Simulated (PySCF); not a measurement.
## Structure elucidation problem

An unknown has the formula C3H2F6O. Its calculated NMR data are:

1H NMR (500 MHz, computed): δ 4.55 (m, 1H), 2.11 (br s, 1H).

13C{1H} NMR (computed): δ 130.6 (C), 77.2 (CH).

[PySCF 2.14.0 with density-fitted response routines: shielding tensors at PBE0/pcSseg-1 (GIAO); structure optimised with GFN2-xTB; one computed conformer; non-relativistic; averaged over atoms made equivalent by symmetry, fast rotation or ring inversion; no solvent]

δ = σ(ref) − σ, references computed at the same level: 1H (31.72 ppm) and 13C (186.93 ppm) vs TMS.

Propose a structure and justify it.

## Answers


The formula gives 0 degrees of unsaturation. 2 carbon signals for 3 carbons: some carbons are equivalent by symmetry or fast rotation. Carbon types of the structure: 2 × C, 1 × CH, leaving 1 H on heteroatoms. δC 130.6: CF3 carbon; 3 electronegative neighbours deshield it. δC 77.2: sp3 CH bonded to O; the inductive effect lowers its shielding. δH 4.55: hydrogen on an sp3 CH bonded to O; its carbon carries O, hence the downfield position. δH 2.11: hydrogen on an alcohol oxygen; exchangeable, gas-phase position.

Structure: SMILES OC(C(F)(F)F)C(F)(F)F.

The data come from this structure; uniqueness wasn't tested.

The OH or NH signal is concentration- and solvent-dependent in practice; the value given is the gas-phase one. Splittings by 19F in the carbon and heteronuclear signals aren't shown, as no couplings were computed. Shifts are as computed. Against solution values, carbons near 30 ppm lie about +3 ppm off and those near 130 ppm about +5 ppm. Of 1211 compounds with measured shifts, 218 miss one by over three times the rms of a fit or turn the order of signals round; such compounds aren't used in these exercises.

The PBE0/pcSseg-1 NMR shielding run behind this (12 atoms in its input) took 21 s of wall time on one thread (processor not recorded).
